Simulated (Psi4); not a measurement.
CH5AlClN (SMILES C[NH][AlH][Cl]), singlet, geometry from GFN2-xTB (such geometries of metal compounds can be far from the true shape).

Here is a job for Psi4.
```
memory 2 GB

molecule {
0 1
Al    0.48135488   -0.09296804    0.19740626
Cl   -0.41146486    0.29270915    1.96914994
H     1.96551953   -0.44274904    0.17312218
N    -0.35861558   -0.05314847   -1.37433517
C     0.23627650   -0.32253180   -2.67921928
H    -1.34564708    0.16789078   -1.47428118
H     0.16094898    0.54518124   -3.34120768
H    -0.24180263   -1.17566085   -3.16956605
H     1.29092031   -0.55490309   -2.53423579
}

set {
  basis pcseg-1
}

energy('pbe0')
print_variables()
```

Q: What number of basis functions does PBE0/pcseg-1 in Psi4 give?

A: 89

Q: What total energy does PBE0/pcseg-1 give?

A: -798.154766 Ha

Q: Give the dipole moment at the level PBE0/pcseg-1.

A: 2.19 D
